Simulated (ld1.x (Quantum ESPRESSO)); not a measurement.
Pseudopotential generation for U (Z = 92): RRKJ, PBE, scalar-relativistic.

* Element: U (Z = 92)
* Generator: ld1.x (Quantum ESPRESSO) 7.5
* Type: norm-conserving RRKJ (Kleinman–Bylander form)
* Functional: PBE
* Relativity: scalar-relativistic
* Frozen core: [Xe] 4f14 5d10
* Valence charge: 14
* Reference configuration: 5f3 6s2 6p6 6d1 7s2 7p0
* Partial waves: 6s (bound): rc 1.40 bohr; 6p (bound): rc 3.15 bohr; 6d (bound): rc 4.10 bohr; 5f (bound): rc 1.80 bohr
* Local potential: all-electron potential smoothed inside 1.40 bohr (lloc = -1)
* Core correction: Bessel-smoothed model core, default radius (core density twice the valence density)
* rho0: 0.02

Occupied shells without a wave of their own: 7s. They enter only through the test configuration that unscreens the potential, and ld1.x also counts them in the model core charge.

All-electron outer shells of the reference configuration (PBE, scalar-relativistic, ld1.x):

```tsv
shell	level (eV)	outermost node (bohr)	outermost maximum (bohr)
5p	-207.22	0.41	0.71
5d	-98.98	0.43	0.80
6s	-47.86	0.78	1.35
6p	-23.24	0.89	1.61
7s	-4.23	1.75	3.50
5f	-3.34	0.44	1.05
6d	-2.33	1.07	2.41
7p	-1.15	2.22	4.97
```

Question: Does this generation succeed?

Answer: No. ld1.x (Quantum ESPRESSO) 7.5 stopped with "run_pseudo: Errors in PS-KS equation": the pseudo-atom solver did not find the valence states with the expected number of nodes, which is the usual sign of a ghost state. Before that it printed "Warning: n=2, l=0 expected 1 nodes, found 2".

Timing: the run behind this lasted 0.73 s of wall time on one thread (processor not recorded).
